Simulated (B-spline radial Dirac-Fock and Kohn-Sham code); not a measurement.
**Core and valence levels of Am⁷⁺**

System: americium as Am⁷⁺, [Xe] 4f14 5d10 5f3 6s2 6p5; nuclear rms radius 5.9048 fm (A = 243).

The computed values come from a radial B-spline solver: Dirac-Fock ΔSCF + Breit + QED. Electron correlation is not included. Energies are counted from the vacuum level. Subshells whose hole state is unreliable or did not converge are left out.

All terms are in eV, carry their sign (relaxation lowers the binding energy) and add up to the binding energy; ⟨r⟩ is the mean radius of the orbital in the initial state.

| subshell | −ε (Koopmans) | relaxation | Breit | QED | binding energy | ⟨r⟩ (bohr) |
| --- | --- | --- | --- | --- | --- | --- |
| K | 126008.2 | -104.66 | -537.12 | -287.45 | 125078.9 | 0.013 |
| L1 | 24101.3 | -61.40 | -67.74 | -48.55 | 23923.6 | 0.054 |
| L2 | 23244.9 | -67.49 | -112.19 | -4.54 | 23060.7 | 0.043 |
| L3 | 18745.9 | -60.73 | -58.35 | -6.49 | 18620.3 | 0.054 |
| M1 | 6310.5 | -33.61 | -13.54 | -11.39 | 6251.9 | 0.140 |
| M2 | 5920.6 | -35.31 | -22.84 | -1.40 | 5861.1 | 0.131 |
| M3 | 4865.0 | -31.60 | -11.05 | -1.75 | 4820.6 | 0.150 |
| M4 | 4255.3 | -35.45 | -9.90 | 0.79 | 4210.7 | 0.130 |
| M5 | 4046.6 | -34.25 | -6.52 | 0.28 | 4006.1 | 0.135 |
| N1 | 1759.6 | -14.44 | -3.13 | -3.05 | 1739.0 | 0.304 |
| N2 | 1580.8 | -14.65 | -5.42 | -0.29 | 1560.4 | 0.302 |
| N3 | 1297.6 | -12.74 | -2.22 | -0.40 | 1282.2 | 0.337 |
| N4 | 1013.4 | -13.10 | -1.66 | 0.25 | 998.8 | 0.333 |
| N5 | 961.5 | -12.55 | -0.84 | 0.12 | 948.2 | 0.344 |
| N6 | 586.7 | -13.51 | -0.03 | 0.23 | 573.3 | 0.331 |
| N7 | 573.0 | -13.22 | 0.34 | 0.18 | 560.3 | 0.336 |
| O1 | 487.8 | -4.79 | -0.69 | -0.76 | 481.6 | 0.629 |
| O2 | 413.9 | -4.56 | -1.19 | -0.04 | 408.1 | 0.652 |
| O4 | 231.3 | -3.23 | -0.20 | 0.08 | 228.0 | 0.798 |
| O5 | 220.5 | -3.01 | -0.03 | 0.05 | 217.5 | 0.823 |
| O6,7 | 102.4 | -1.65 | 0.13 | 0.04 | 100.9 | 1.083 |
| P1 | 149.3 | -0.75 | -0.15 | -0.18 | 148.2 | 1.312 |
| P2,3 | 113.2 | -0.53 | -0.13 | -0.01 | 112.6 | 1.565 |

For the deepest level, K (1s), the Breit terms make up -0.429 % of the binding energy, QED -0.230 % and orbital relaxation -0.084 %.

Spin-orbit splittings: 2p 4440.3 eV, 3p 1040.4 eV, 3d 204.6 eV, 4p 278.2 eV, 4d 50.63 eV, 4f 13.09 eV, 5d 10.49 eV.

Going to the tabulated ground configuration of the next ion removes an electron from P2,3 (6p), computed at 112.6 eV. NIST lists 110 ± 6 eV as the ionisation energy of this species (theoretical), -2.56 eV from the computed value, within the stated uncertainty.
